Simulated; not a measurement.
`C[SiH2][GeH2][OH]` + `[CH3][AlH][Cl]` → `C[SiH2][Al]([CH3])[Cl]` + `[OH][GeH3]`  (formal exchange of groups at the Si–Ge bond)

Isolated molecules relaxed with PBE0-D4/def2-TZVP; ΔE leaves out vibrations. CBS: MP2 limit from def2 TZ/QZ plus the TZ coupled-cluster correction, frozen cores. Functionals use def2-TZVPP. For Ge outer-core shells are correlated without core-valence functions, which leaves a few kJ/mol of doubt a bond. Scalar relativity is left out up to krypton. One conformer a species, not always the lowest.

| level | ΔE (kJ/mol) |
| --- | --- |
| PBE0 | 7.4 |
| HF/def2-TZVPP | 9.8 |
| SCS-MP2/def2-QZVPP | 12.2 |
| MP2/CBS(def2) | 14.3 |

What does CCSD(T)/CBS give? (Estimate.)

Computed: +11.1 kJ/mol. The listed levels differ from it by -3.7, -1.3, 1.1, 3.2 kJ/mol.

Largest T1 diagnostic among the species: 0.012.

CCSD(T)/CBS has its own doubt, a few kJ/mol and more with outer-core shells, so smaller differences from it don't rank the levels.

Wall-clock times of runs on species here: CCSD(T)/def2-TZVPP single point (4 runs), 2.5 s to 5.1 min each. They ran on 2 to 4 threads of various AMD EPYC and Intel Xeon processors (where recorded). Some shared hosts; development build.
